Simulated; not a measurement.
Start from `CN([SiH3])[SiH2]O` and change one atom or group to get `C[N]([SiH3])[GeH3]`.

PBE0-D4/def2-TZVP geometries, multiplicity 1. Each molecule was computed in one conformer, which needn't be the lowest.

Scalar relativity is left out up to krypton.

```csv
property,`CN([SiH3])[SiH2]O`
size of the dipole moment (ωB97M-V/def2-TZVPP) / D,2.13
HOMO–LUMO gap (B3LYP/def2-TZVPP) / eV,7.07
LUMO energy (ωB97M-V/def2-TZVPP) / eV,1.84
HOMO energy (PBE0/def2-TZVPP) / eV,-7.26
HOMO energy (PBE/def2-TZVPP) / eV,-5.95
HOMO energy (ωB97M-V/def2-TZVPP) / eV,-9.57
```

(1) Give the same properties after the change, and the shifts. (Best estimate.)

Answers

(1) Computed: 
```json
{"property": "size of the dipole moment (ωB97M-V/def2-TZVPP) / D", "`C[N]([SiH3])[GeH3]`": "0.92", "shift": "-1.21"}
{"property": "HOMO–LUMO gap (B3LYP/def2-TZVPP) / eV", "`C[N]([SiH3])[GeH3]`": "6.55", "shift": "-0.52"}
{"property": "LUMO energy (ωB97M-V/def2-TZVPP) / eV", "`C[N]([SiH3])[GeH3]`": "1.83", "shift": "-0.01"}
{"property": "HOMO energy (PBE0/def2-TZVPP) / eV", "`C[N]([SiH3])[GeH3]`": "-6.82", "shift": "0.44"}
{"property": "HOMO energy (PBE/def2-TZVPP) / eV", "`C[N]([SiH3])[GeH3]`": "-5.53", "shift": "0.42"}
{"property": "HOMO energy (ωB97M-V/def2-TZVPP) / eV", "`C[N]([SiH3])[GeH3]`": "-9.10", "shift": "0.47"}
```

With PBE0 the HOMO rises by 0.44 eV and the LUMO falls by 0.14 eV, so the gap narrows by about 0.58 eV. PBE moves the HOMO by 0.42 eV and ωB97M-V by 0.47 eV. Dipoles are sizes alone; their direction can turn.

Positive LUMOs are unbound, so they and the gaps depend on the basis.

B3LYP here is the variant with VWN-RPA as its local correlation; programs differ in this.

Wall-clock times of runs on species here (13 to 14 atoms): PBE0-D4/def2-TZVPP single point (2 runs), 10 to 20 s each on 2 to 4 threads, plus one NVIDIA H100 GPU for one of the runs; B97M-V/def2-TZVPP single point, 23 s on 4 threads; PBE0-D4/def2-TZVP relaxation (2 runs), 1.9 to 3 min each on 2 to 4 threads, plus one NVIDIA H100 GPU for one of the runs; PBE0-D4/def2-TZVP vibrational analysis, 9.5 min on 4 threads. They ran on AMD EPYC or AMD EPYC 7R13. The hosts and some GPUs were shared with other jobs. The program was a development build.
